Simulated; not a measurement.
A nudged elastic band was laid between two geometries of CH5BF2OS (11 atoms, charge 0, multiplicity 1).

All numbers below come from RKS PBE/def2-SVP.

- movable images: 5
- climbing image: yes
- spring: 5.0 eV/Å²
- optimiser: quadratic models (default)
- start path: through a guess of the saddle point
- force threshold: 0.03 eV/Å
- iteration limit: 60
- end points: relaxed

Image 0:

```xyz
11
Properties=species:S:1:pos:R:3
B 0.217 -1.029 0.578
S 1.973 -0.799 1.291
F 0.201 -1.698 -0.613
F -0.787 -1.323 1.442
H 0.789 0.969 0.128
O -0.132 0.612 0.111
C -0.810 0.868 -1.138
H 1.542 -0.390 2.515
H -1.824 0.444 -1.038
H -0.288 0.383 -1.986
H -0.882 1.962 -1.289
```

Image 6:

```xyz
11
Properties=species:S:1:pos:R:3
B -0.699 -0.867 0.516
S 2.446 -0.180 0.881
F -0.579 -1.889 -0.341
F -0.702 -1.140 1.826
H 1.882 1.024 1.175
O -0.909 0.408 0.117
C -0.834 0.769 -1.256
H 1.829 -0.759 1.947
H -1.217 -0.035 -1.920
H 0.220 0.983 -1.537
H -1.438 1.685 -1.408
```

**Question.** What changes between the two ends?

**Answer.** Bonds broken: B1–S2, H5–O6. Bonds formed: S2–H5. CH5BF2OS becomes CH3BF2O + H2S.

**Question.** What energy profile does the band end with?

**Answer.** The forces met the threshold. The highest image is number 3 of 0 to 6, 36.3 kJ/mol above the first end and 75.5 kJ/mol above the last; the last end lies 39.2 kJ/mol below the first. A vibrational analysis at the climbing image gives one clearly imaginary mode, 890i cm⁻¹: a first-order saddle point. The orbitals stay closed-shell, which can raise the energy where a bond breaks towards radicals; this wasn't checked here.

| image | path coordinate (Å) | energy (kJ/mol) | B1–S2 (Å) | H5–O6 (Å) | S2–H5 (Å) |
| --- | --- | --- | --- | --- | --- |
| 0 | 0.00 | 0.0 | 1.91 | 0.99 | 2.43 |
| 1 | 0.34 | 0.8 | 1.92 | 0.99 | 2.30 |
| 2 | 0.69 | 13.0 | 2.00 | 1.05 | 1.95 |
| 3 | 1.03 | 36.3 | 2.14 | 1.31 | 1.60 |
| 4 | 2.07 | -29.7 | 2.98 | 2.24 | 1.36 |
| 5 | 3.12 | -38.0 | 3.23 | 2.85 | 1.36 |
| 6 | 4.16 | -39.2 | 3.24 | 3.05 | 1.36 |

**Question.** What is the geometry of the highest image?

**Answer.** 
```xyz
11
Properties=species:S:1:pos:R:3
B -0.023 -0.965 0.487
S 1.967 -0.507 1.115
F 0.036 -1.761 -0.611
F -0.767 -1.402 1.530
H 1.001 0.594 0.481
O -0.261 0.495 0.149
C -0.779 0.854 -1.137
H 1.603 -0.178 2.387
H -1.809 0.456 -1.246
H -0.152 0.455 -1.962
H -0.815 1.958 -1.194
```

**Question.** What are the harmonic wavenumbers there?

**Answer.** 890i, 61, 123, 198, 210, 259, 342, 404, 422, 477, 605, 642, 850, 1057, 1093, 1107, 1145, 1188, 1323, 1414, 1419, 1427, 1545, 2623, 2969, 3063, 3087 cm⁻¹.

The band took 23 iterations and roughly 4 core-minutes.

Run time: 110 s on 2 threads of Intel(R) Xeon(R) 6975P-C (Granite Rapids), on a shared host, peak memory 0.18 GiB.
